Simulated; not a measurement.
The radon ion Rn42+, configuration [Kr] 4d8 (the NIST ground configuration). All-electron calculation, non-relativistic Kohn-Sham, LDA (Slater exchange, Perdew-Wang correlation), spin-unpolarised, spherical densities, point nucleus; relativity is left out, which matters for an element this heavy. Program: a radial shooting solver on a logarithmic mesh with Libxc functionals.

Normalised radial functions P(r) = r R(r), r in bohr:

| r | 3s | 4s | 4d |
|---|---|---|---|
| 0.0008358 | 0.1985 | 0.1118 | 0.0000 |
| 0.001198 | 0.2756 | 0.1553 | 0.0000 |
| 0.001717 | 0.3772 | 0.2125 | 0.0001 |
| 0.002461 | 0.5054 | 0.2846 | 0.0003 |
| 0.003528 | 0.6560 | 0.3694 | 0.0009 |
| 0.005097 | 0.8143 | 0.4582 | 0.0025 |
| 0.007306 | 0.9293 | 0.5221 | 0.0068 |
| 0.01047 | 0.9237 | 0.5171 | 0.0184 |
| 0.01501 | 0.6828 | 0.3777 | 0.0476 |
| 0.02151 | 0.1070 | 0.0479 | 0.1169 |
| 0.03083 | -0.7511 | -0.4373 | 0.2651 |
| 0.0442 | -1.4883 | -0.8313 | 0.5374 |
| 0.06335 | -1.3478 | -0.6770 | 0.9220 |
| 0.0908 | 0.1382 | 0.2574 | 1.2153 |
| 0.1301 | 2.0869 | 1.1989 | 0.9523 |
| 0.188 | 2.6293 | 0.6153 | -0.2332 |
| 0.2695 | 1.4640 | -1.2754 | -1.6171 |
| 0.3863 | 0.3494 | -1.9698 | -1.8313 |
| 0.5537 | 0.0282 | -0.9316 | -0.8771 |
| 0.7936 | 0.0005 | -0.1403 | -0.1558 |
| 1.138 | 0.0000 | -0.0048 | -0.0072 |

3s: eigenvalue -5458.2 eV, 2 radial nodes at r = 0.0226, 0.0885 bohr, <r> = 0.183 bohr, 90 % of the charge inside 0.266 bohr. 4s: eigenvalue -2451.3 eV, 3 radial nodes at r = 0.0224, 0.0838, 0.213 bohr, <r> = 0.367 bohr, 90 % of the charge inside 0.517 bohr. 4d: eigenvalue -2141.4 eV, 1 radial node at r = 0.178 bohr, <r> = 0.351 bohr, 90 % of the charge inside 0.511 bohr.

Time and hardware: the calculation behind this took 0.07 s of wall time on one thread (processor not recorded).
